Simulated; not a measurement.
Values are calculated unless marked as measured or tabulated.
Task: Coulomb parameter of the 3d shell of the manganese ion Mn+ in the model configuration [Ar] 3d4 4s1 4p1, as a second difference U = [E(n + 0.5) + E(n - 0.5) - 2 E(n)] / (0.5)^2 with all orbitals relaxed. "Bare": the charge of the atom changes with n. "Screened": the 4p shell takes up the change at fixed total charge, which measures U(3d,3d) + U(4p,4p) - 2 U(3d,4p). Code: a radial shooting solver on a logarithmic mesh with Libxc functionals. Model: scalar-relativistic Kohn-Sham, PBE, spin-unpolarised, spherical densities, point nucleus. Estimate both.

Result: U(bare) = 15.018 eV, U(screened by 4p) = 5.312 eV, against the Slater integral F0(3d,3d) = 23.269 eV with frozen orbitals.

Time and hardware: 5 timed runs behind this took 0.1 to 0.11 s of wall time each (median 0.1 s), on one thread (processor not recorded).
